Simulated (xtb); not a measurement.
Input for xtb:
```
$ xtb mol.xyz --gfn 2 --vomega --json

# file mol.xyz
12

O      2.61718484     0.51914830    -0.01082416
C      1.42622774     0.28290845    -0.00589860
C      0.41173671     1.35470827     0.04155026
C     -0.89730690     1.09504462     0.04696421
C     -1.42622774    -0.28290845     0.00589860
O     -2.61718484    -0.51914830     0.01082416
C     -0.41173671    -1.35470827    -0.04155026
C      0.89730690    -1.09504462    -0.04696421
H      0.79604929     2.36494929     0.07169503
H     -1.63787548     1.88215271     0.08176126
H     -0.79604929    -2.36494929    -0.07169503
H      1.63787548    -1.88215271    -0.08176126
```

Task: What does this run give for the vertical ionisation energy (with the method's empirical shift), vertical electron affinity (with the method's empirical shift)?

Result: 
| Item | Result |
|---|---|
| vertical ionisation energy (with the method's empirical shift) | 9.36 eV |
| vertical electron affinity (with the method's empirical shift) | 1.99 eV |
